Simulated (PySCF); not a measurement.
AsH: a base run and its variants

Base input, run as `OMP_NUM_THREADS=1 python input.py` with PySCF 2.14:

```python
from pyscf import gto, scf, ci

mol = gto.M(
    atom='As 0 0 0; H 0 0 1.42',
    basis='6-31g',
    charge=0,
    spin=2,
    symmetry=True,
    verbose=4,
)
mf = scf.UHF(mol)
mf.kernel()
ci.CISD(mf, frozen=9).kernel()
mf.dip_moment()
print('orbital energies (hartree):', [e[max(0, n-3):n+3].round(4) for e, n in zip(mf.mo_energy, mol.nelec)])
```

Base result: E(SCF) = -2234.405109 Eh, 9 cycles, E(CISD) − E(SCF) = -0.16390 Eh, ⟨S²⟩ = 2.009, μz(SCF) = 0.89 D. The bond length is a typed value, not an optimised one. No search for the lowest solution was made.

Hardware: Intel Xeon Platinum 8375C @ 2.90GHz, 1 thread, shared host. Wall time 1.2 s, peak memory 0.12 GiB.

Each row names what differs from the base; energies in brackets are changes from the base.

```tsv
change	result	wall time (s)
basis set: 6-31g → x2c-svpall; spin-free X2C: off → on	E(SCF) = -2259.198115 Eh, 10 cycles, E(CISD) − E(SCF) = -0.20051 Eh, ⟨S²⟩ = 2.016, μz(SCF) = 0.52 D	1.3
basis set: 6-31g → jorge-dzp	E(SCF) = -2234.683475 Eh (-7.5747 eV), 10 cycles, E(CISD) − E(SCF) = -0.31246 Eh, ⟨S²⟩ = 2.009, μz(SCF) = 0.77 D	1.7
charge: 0 → -1; spin (2S): 2 → 3 [another spin of the ion may lie lower] [no diffuse functions for the anion] [a high spin state]	E(SCF) = -2234.232728 Eh (+4.6907 eV), 11 cycles, E(CISD) − E(SCF) = -0.16129 Eh, ⟨S²⟩ = 3.755	1.1
spin (2S): 2 → 6 [a high spin state]	E(SCF) = -2233.595342 Eh (+22.0349 eV), 10 cycles, E(CISD) − E(SCF) = -0.13041 Eh, ⟨S²⟩ = 12.000, μz(SCF) = -1.89 D	1
SCF type: UHF → RHF [runs as restricted open-shell]	E(SCF) = -2234.402368 Eh (+0.0746 eV), 8 cycles, E(CISD) − E(SCF) = -0.16627 Eh, μz(SCF) = 0.85 D	1.1
geometry: bond 1.42 → bond 10 [unsound on purpose] [spin-contaminated]	E(SCF) = -2234.355092 Eh (+1.3610 eV), 10 cycles, E(CISD) − E(SCF) = -0.14400 Eh, ⟨S²⟩ = 3.000, μz(SCF) = 0.00 D	1.1
spin (2S): 2 → 0	not converged: SCF after 50 cycles	1.3
basis set: 6-31g → 6-31g*	E(SCF) = -2234.462712 Eh (-1.5675 eV), 10 cycles, E(CISD) − E(SCF) = -0.21228 Eh, ⟨S²⟩ = 2.017, μz(SCF) = 0.69 D	1.1
length unit: angstrom → bohr [unsound on purpose]	E(SCF) = -2233.532186 Eh (+23.7534 eV), 9 cycles, E(CISD) − E(SCF) = -0.16288 Eh, ⟨S²⟩ = 2.008, μz(SCF) = 2.22 D	1.1
cycle limit: 50 → 1 [unsound on purpose]	not converged: SCF after 1 cycles	0.95
step after the SCF: cisd → gradient	E(SCF) = -2234.405109 Eh (+0.0000 eV), 9 cycles, ⟨S²⟩ = 2.009, μz(SCF) = 0.89 D, gradient on the second atom -0.0503 Eh/bohr	1.7
electric field along z (a.u.): none → 0.2; point-group symmetry: on → off [unsound on purpose] [may be another electronic state]	E(SCF) = -2234.914584 Eh (-13.8635 eV), 11 cycles, E(CISD) − E(SCF) = -0.15829 Eh, ⟨S²⟩ = 2.020, μz(SCF) = 12.56 D	1
step after the SCF: cisd → frequency [not at a minimum]	E(SCF) = -2234.405109 Eh (+0.0000 eV), 9 cycles, ⟨S²⟩ = 2.009, μz(SCF) = 0.89 D, wavenumbers 2807 cm⁻¹	8.1
geometry: bond 1.42 → bond 1.321	E(SCF) = -2234.389666 Eh (+0.4202 eV), 9 cycles, E(CISD) − E(SCF) = -0.16281 Eh, ⟨S²⟩ = 2.008, μz(SCF) = 1.16 D	0.99
charge: 0 → 1; spin (2S): 2 → 3 [another spin of the ion may lie lower] [a high spin state]	E(SCF) = -2234.026639 Eh (+10.2987 eV), 10 cycles, E(CISD) − E(SCF) = -0.15450 Eh, ⟨S²⟩ = 3.752	1
geometry: bond 1.42 → bond 0.1 [unsound on purpose]	E(SCF) = -2146.100011 Eh, 9 cycles, E(CISD) − E(SCF) = -0.12183 Eh, ⟨S²⟩ = 2.002, μz(SCF) = 0.95 D	1.1
frozen orbitals: 9 → 0	E(SCF) = -2234.405109 Eh (+0.0000 eV), 9 cycles, E(CISD) − E(SCF) = -0.18933 Eh, ⟨S²⟩ = 2.009, μz(SCF) = 0.89 D	1.3
basis set: 6-31g → crenbl; core potential: off → on; frozen orbitals: 9 → 0	E(SCF) = -112.197577 Eh, 10 cycles, E(CISD) − E(SCF) = -0.28457 Eh, ⟨S²⟩ = 2.010, μz(SCF) = 0.70 D	1.3
point-group symmetry: on → off	E(SCF) = -2234.405109 Eh (+0.0000 eV), 9 cycles, E(CISD) − E(SCF) = -0.16390 Eh, ⟨S²⟩ = 2.009, μz(SCF) = 0.89 D	0.98
basis set: 6-31g → jorge-dzp-dkh; spin-free X2C: off → on	E(SCF) = -2259.467910 Eh, 10 cycles, E(CISD) − E(SCF) = -0.31530 Eh, ⟨S²⟩ = 2.009, μz(SCF) = 0.68 D	1.7
functional: none (Hartree–Fock) → revpbe; SCF type: UHF → UKS; step after the SCF: cisd → analyze	E(SCF) = -2235.868013 Eh, 8 cycles, ⟨S²⟩ = 2.002, μz(SCF) = 0.85 D	2.1
```

Problem. Order these changes by how far they move the SCF energy from the base, largest first: (1) SCF type: UHF → RHF; (2) geometry: bond 1.42 → bond 1.321; (3) point-group symmetry: on → off.

Solution. (2) +0.4202 eV, (1) +0.0746 eV, (3) +0.0000 eV.
